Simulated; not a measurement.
Series Mo(O)2X2: PBE-D4/def2-SVP single points on relaxed structures, gas phase. Core potentials for Mo, no spin–orbit coupling. Binding counts from free atoms in the multiplicity of their measured ground term, without zero-point energy. Names give formal oxidation states. The structures are stationary points that may keep the symmetry of their start. Remarks come from the PBE and PBE0 runs and from stability tests at other levels; not every state was tested.

| species | atoms | state | geometry | HOMO (eV) | LUMO (eV) | gap (eV) | binding per atom (eV) | point group (within 0.1 Å) | remarks |
| --- | --- | --- | --- | --- | --- | --- | --- | --- | --- |
| MoO2Br2 (MoBr2O2) | 5 | singlet | B3LYP-D4/def2-SVP | -7.92 | -4.52 | 3.41 | 4.42 | C2v | restricted SCF unstable in HF |
| MoO2Cl2 (MoCl2O2) | 5 | singlet | PBE-D4/def2-SVP | -8.27 | -4.52 | 3.75 | 4.64 | C2v | restricted SCF unstable in HF |
| MoO2F2 | 5 | singlet | PBE-D4/def2-SVP | -8.30 | -4.10 | 4.20 | 5.27 | C2v | – |
| MoO2(OH)2 (MoO4H2) | 7 | singlet | PBE0-D4/def2-SVP | -7.35 | -2.72 | 4.63 | 4.78 | C2 | – |
| MoO2(NH2)2 (MoN2O2H4) | 9 | singlet | PBE0-D4/def2-SVP | -6.11 | -2.42 | 3.69 | 4.30 | C2v | – |
| MoO2(CH3)2 (C2H6MoO2) | 11 | singlet | r2SCAN-D4/def2-SVP | -7.22 | -3.52 | 3.71 | 4.31 | – | – |
| MoO2(CH2SiH3)2 (C2H10MoO2Si2) | 17 | singlet | PBE-D4/def2-SVP | -7.17 | -3.56 | 3.61 | 3.85 | – | – |
| MoO2(NMe2)2 (C4H12MoN2O2) | 21 | singlet | PBE-D4/def2-SVP | -5.26 | -2.35 | 2.91 | 4.32 | – | – |
| MoO2(OiPr)2 (C6H14MoO4) | 25 | singlet | PBE-D4/def2-SVP | -6.82 | -2.59 | 4.23 | 4.50 | C2 | – |
| MoO2(OtBu)2 (C8H18MoO4) | 31 | singlet | PBE-D4/def2-SVP | -6.72 | -2.51 | 4.21 | 4.48 | – | – |
| MoO2(NHtBu)2 (C8H20MoN2O2) | 33 | singlet | PBE-D4/def2-SVP | -5.40 | -2.49 | 2.91 | 4.36 | – | – |

The gap (eV) runs from 2.91 (MoO2(NMe2)2) to 4.63 (MoO2(OH)2).

Timing: 39 of the runs behind this (inputs of 5 to 33 atoms) took 0.7 to 73 s of wall time each (median 8.5 s), on 2 to 4 threads of various AMD EPYC, Arm Neoverse and Intel Xeon processors, plus one NVIDIA H100 GPU for 3 of the runs. Of these: PBE-D4/def2-SVP single point (17 runs, 5 to 33 atoms), 0.7 to 48 s each on 2 to 4 threads, plus one NVIDIA H100 GPU for one of the runs; PBE0-D4/def2-SVP relaxation (2 runs, 7 to 9 atoms), 20 to 46 s each on 2 to 4 threads. This isn't a like-for-like benchmark. The hosts and some GPUs were shared, and the program was a development build.
